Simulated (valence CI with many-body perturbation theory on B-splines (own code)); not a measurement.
## Energy levels of Np11+

Computed by valence CI with perturbative core correlation (CI+MBPT): four valence electrons over a frozen Dirac-Fock core [Xe] 4f14 5d10, radial functions for each j: 7 s, 7 p, 7 d, 7 f, 4 g, 2 h, with the one-electron correlation potential Σ1, the two-electron term Σ2, the three-electron term Σ3, Breit, model QED; selected CI, second order for the rest, scaled by the run's own slope (own B-spline code, finite nucleus).

No measured levels were compared; by estimate levels hold to about 250 cm⁻¹ or 0.2 % of their energy and the worst to 1 %, as in measured heavy ions of charge 2 to 7; those with d or f electrons hold less well. Among the levels kept, up to 430 cm⁻¹ of a level comes from second order outside the variational space, and about a tenth of that is noise between levels of different J, which matters for small intervals.

Levels 1 to 45 of 236, with energies above the lowest level, (6s^2 6p1/2^2) J=0. "Leading %" is the weight of the configuration and term that name the level; weights of strongly mixed levels are sums over their largest components and can fall short, so below about 35 % the name and the second component can differ from the true leading terms, or belong to a minority configuration. In the jj column 3d3/2^4 stands for four electrons in 3d with j = 3/2.

| No. | Configuration | Term | J | E (eV) | Leading % | Leading jj | g |
| --- | --- | --- | --- | --- | --- | --- | --- |
| 1 | 6s2.6p2 | 3P | 0 | 0.000 | 72 | 6s^2 6p1/2^2 (98 %) |  |
| 2 | 6s2.6p2 | 3P | 1 | 14.082 | 99 | 6s^2 6p1/2 6p3/2 (99 %) | 1.500 |
| 3 | 6s2.6p2 | 1D | 2 | 14.530 | 48 | 6s^2 6p1/2 6p3/2 (74 %) | 1.107 |
| 4 | 5f.6s2.6p | 3G | 3 | 15.198 | 70 | 5f5/2 6s^2 6p1/2 (99 %) | 0.830 |
| 5 | 5f.6s2.6p | 3F | 2 | 16.845 | 42 | 5f5/2 6s^2 6p1/2 (73 %) | 0.941 |
| 6 | 5f.6s2.6p | 3D | 3 | 16.981 | 48 | 5f7/2 6s^2 6p1/2 (98 %) | 1.184 |
| 7 | 5f.6s2.6p | 3G | 4 | 17.320 | 44 | 5f7/2 6s^2 6p1/2 (98 %) | 1.093 |
| 8 | 6s2.6p2 | 3P | 2 | 29.755 | 55 | 6s^2 6p3/2^2 (85 %) | 1.259 |
| 9 | 5f.6s2.6p | 3F | 3 | 30.130 | 39 | 5f5/2 6s^2 6p3/2 (95 %) | 0.970 |
| 10 | 5f.6s2.6p | 3G | 4 | 30.929 | 50 | 5f5/2 6s^2 6p3/2 (65 %) | 1.124 |
| 11 | 5f.6s2.6p | 3D | 2 | 31.158 | 49 | 5f5/2 6s^2 6p3/2 (87 %) | 0.976 |
| 12 | 5f.6s2.6p | 3D | 1 | 31.757 | 98 | 5f5/2 6s^2 6p3/2 (98 %) | 0.498 |
| 13 | 5f.6s2.6p | 3D | 3 | 31.932 | 48 | 5f7/2 6s^2 6p3/2 (94 %) | 1.178 |
| 14 | 5f.6s2.6p | 3G | 5 | 31.988 | 98 | 5f7/2 6s^2 6p3/2 (98 %) | 1.200 |
| 15 | 5f2.6s2 | 3H | 4 | 32.002 | 30 | 5f5/2^2 6s^2 (47 %) | 0.991 |
| 16 | 6s2.6p2 | 1S | 0 | 32.102 | 65 | 6s^2 6p3/2^2 (91 %) |  |
| 17 | 5f2.6s2 | 3H | 4 | 32.537 | 62 | 5f5/2^2 6s^2 (44 %) | 0.898 |
| 18 | 5f2.6s2 | 3F | 2 | 33.119 | 62 | 5f5/2^2 6s^2 (77 %) | 0.787 |
| 19 | 5f2.6s2 | 3H | 5 | 33.358 | 99 | 5f5/2 5f7/2 6s^2 (99 %) | 1.032 |
| 20 | 5f.6s2.6p | 1D | 2 | 33.709 | 37 | 5f7/2 6s^2 6p3/2 (61 %) | 0.952 |
| 21 | 5f2.6s2 | 3F | 3 | 34.055 | 96 | 5f5/2 5f7/2 6s^2 (96 %) | 1.084 |
| 22 | 5f2.6s2 | 3F | 4 | 34.232 | 61 | 5f5/2 5f7/2 6s^2 (81 %) | 1.148 |
| 23 | 5f2.6s2 | 3H | 6 | 34.296 | 94 | 5f7/2^2 6s^2 (66 %) | 1.158 |
| 24 | 5f2.6s2 | 1G | 4 | 35.617 | 50 | 5f7/2^2 6s^2 (83 %) | 1.092 |
| 25 | 5f2.6s2 | 3P | 0 | 35.670 | 93 | 5f5/2^2 6s^2 (77 %) |  |
| 26 | 5f2.6s2 | 3P | 2 | 35.895 | 52 | 5f5/2 5f7/2 6s^2 (72 %) | 1.247 |
| 27 | 5f2.6s2 | 3P | 1 | 36.144 | 98 | 5f5/2 5f7/2 6s^2 (98 %) | 1.500 |
| 28 | 5f2.6s2 | 1I | 6 | 36.240 | 94 | 5f5/2 5f7/2 6s^2 (66 %) | 1.007 |
| 29 | 6s.6p3 | 3P° | 2 | 36.307 | 40 | 6s 6p1/2^2 6p3/2 (92 %) | 1.599 |
| 30 | 5f.6s.6p2 | 5G° | 2 | 37.193 | 44 | 5f5/2 6s 6p1/2^2 (93 %) | 0.610 |
| 31 | 5f2.6s2 | 3P | 2 | 37.278 | 45 | 5f7/2^2 6s^2 (85 %) | 1.225 |
| 32 | 5f.6s.6p2 | 3F° | 3 | 37.650 | 26 | 5f5/2 6s 6p1/2^2 (82 %) | 1.102 |
| 33 | 5f.6s.6p2 | 3F° | 4 | 39.038 | 29 | 5f7/2 6s 6p1/2^2 (93 %) | 1.289 |
| 34 | 6s.6p3 | 3D° | 1 | 39.492 | 40 | 6s 6p1/2^2 6p3/2 (90 %) | 1.025 |
| 35 | 5f.6s.6p2 | 3G° | 3 | 40.382 | 34 | 5f7/2 6s 6p1/2^2 (81 %) | 0.987 |
| 36 | 5f2.6s2 | 1S | 0 | 41.081 | 86 | 5f7/2^2 6s^2 (73 %) |  |
| 37 | 6s2.6p.6d | 3F° | 2 | 47.293 | 67 | 6s^2 6p1/2 6d3/2 (90 %) | 0.765 |
| 38 | 6s.6p3 | 5S° | 2 | 48.531 | 34 | 6s 6p1/2 6p3/2^2 (67 %) | 1.448 |
| 39 | 5f.6s.6p2 | 5G° | 3 | 48.950 | 38 | 5f5/2 6s 6p1/2 6p3/2 (84 %) | 1.091 |
| 40 | 5f.6s.6p2 | 5F° | 2 | 49.631 | 26 | 5f5/2 6s 6p1/2 6p3/2 (79 %) | 1.012 |
| 41 | 5f.6s.6p2 | 5G° | 4 | 49.643 | 55 | 5f5/2 6s 6p1/2 6p3/2 (72 %) | 1.131 |
| 42 | 6s2.6p.6d | 3D° | 1 | 49.860 | 35 | 6s^2 6p1/2 6d3/2 (58 %) | 0.656 |
| 43 | 5f.6s.6p2 | 5F° | 1 | 50.124 | 53 | 5f5/2 6s 6p1/2 6p3/2 (69 %) | 0.450 |
| 44 | 6s.6p3 | 3D° | 3 | 50.129 | 31 | 6s^2 6p1/2 6d5/2 (40 %) | 1.161 |
| 45 | 5f2.6s.6p | 5I° | 4 | 50.737 | 29 | 5f5/2^2 6s 6p1/2 (50 %) | 0.993 |

Where two levels of one J and parity lie close, their mixing, g and order are uncertain.

The ionisation energy to 6s2.6p 2P°_1/2 of the next ion comes out as 179.98 eV (NIST: 179 ± 2.5 eV (theoretical)). All 236 levels together are meant to be complete up to 71.695 eV.

The run behind this took 12 min of wall time on one thread of Intel Xeon at 2.3 GHz. The host was shared with other jobs, which can slow a run.
